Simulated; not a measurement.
Results of a calculation; reference values are marked as such.
Species: Ag4+. Configuration: [Kr] 4d7.

Level of theory: scalar-relativistic Kohn-Sham, PBEsol, spin-polarised, spherical densities, point nucleus; open shells are filled with parallel spins first (spin-orbit coupling, left out, can overturn this in heavy ions) (a radial shooting solver on a logarithmic mesh with Libxc functionals).

Energy parts (eV):
| part | energy |
|---|---|
| total | -144471.983 |
| kinetic | 150089.678 |
| electron-nucleus | -346853.427 |
| Hartree | 56229.439 |
| exchange-correlation | -3937.673 |

Orbitals (lengths in bohr, moments of r in powers of bohr; <r^-3> diverges for s and p1/2):
\begin{tabular}{lrrrrr}
orbital & occ. & eigenvalue (eV) & <r^-3> & <1/r> & <r^2> \\ \hline
1s up & 1 & -25374.29 & - & 49.41 & 0.001309 \\
1s down & 1 & -25374.29 & - & 49.41 & 0.001309 \\
2s up & 1 & -3786.376 & - & 11.22 & 0.02148 \\
2s down & 1 & -3785.715 & - & 11.23 & 0.02148 \\
2p up & 3 & -3402.828 & 3775 & 10.84 & 0.01692 \\
2p down & 3 & -3402.320 & 3776 & 10.84 & 0.01692 \\
3s up & 1 & -741.2069 & - & 3.943 & 0.1555 \\
3s down & 1 & -740.8356 & - & 3.943 & 0.1555 \\
3p up & 3 & -615.3077 & 675.2 & 3.757 & 0.1571 \\
3p down & 3 & -614.8900 & 675.1 & 3.757 & 0.1569 \\
3d up & 5 & -416.7572 & 92.30 & 3.531 & 0.1425 \\
3d down & 5 & -416.1414 & 92.28 & 3.531 & 0.1423 \\
4s up & 1 & -152.2394 & - & 1.531 & 0.9179 \\
4s down & 1 & -149.6913 & - & 1.534 & 0.9157 \\
4p up & 3 & -115.1326 & 116.7 & 1.388 & 1.088 \\
4p down & 3 & -112.5181 & 117.3 & 1.390 & 1.087 \\
4d up & 5 & -61.0117 & 10.94 & 1.104 & 1.669 \\
4d down & 2 & -58.4391 & 10.89 & 1.100 & 1.694 \\
\end{tabular}

The highest occupied level is 4d down at -58.439 eV. Spin moment in Bohr magnetons: 3.

Cost: the run behind this needed 0.21 s (wall time) on one thread (processor not recorded).
